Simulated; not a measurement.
The numbers below are computed, except where a source is named.
Species: I3+. Configuration: [Kr] 4d10 5s1 5p3 (not the ground configuration). Level of theory: Dirac Kohn-Sham, PBEsol, spin-unpolarised, spherical densities, point nucleus; open shells fill j = l - 1/2 first (a radial shooting solver on a logarithmic mesh with Libxc functionals).

Radial electron density D(r) = 4 pi r^2 rho(r):

r (bohr),D(r) (e/bohr)
0.001911,5.900
0.002207,7.456
0.002528,9.260
0.00292,11.58
0.003345,14.23
0.003864,17.57
0.004462,21.50
0.005112,25.79
0.005904,30.94
0.006764,36.30
0.007812,42.40
0.009021,48.70
0.01034,54.55
0.01194,60.25
0.01368,64.76
0.01579,68.14
0.01824,69.76
0.0209,69.53
0.02413,67.65
0.02765,64.93
0.03193,62.11
0.03688,60.69
0.04225,61.76
0.04879,66.04
0.0559,72.63
0.06456,80.60
0.07456,86.89
0.08542,88.83
0.09865,85.38
0.1139,77.43
0.1305,69.07
0.1507,63.61
0.1727,64.06
0.1995,69.24
0.2304,74.16
0.2639,73.14
0.3048,63.52
0.3492,48.92
0.4033,34.03
0.4657,25.52
0.5336,24.40
0.6162,26.93
0.706,28.23
0.8153,25.78
0.9416,20.11
1.079,14.09
1.246,9.038
1.427,6.065
1.648,4.342
1.904,3.281
2.181,2.411
2.519,1.529
2.886,0.8398
3.333,0.3616
3.849,0.1231
4.41,0.03475
5.093,0.006732
5.835,0.001032

D(r) has 4 maxima, at r = 0.0191, 0.0841, 0.242, 0.700 bohr, and minima at 0.0375, 0.159, 0.513 bohr, inside which lie 2.03, 11.19, 29.03 electrons.

The calculation behind this took 0.13 s (wall time) on one thread (processor not recorded).
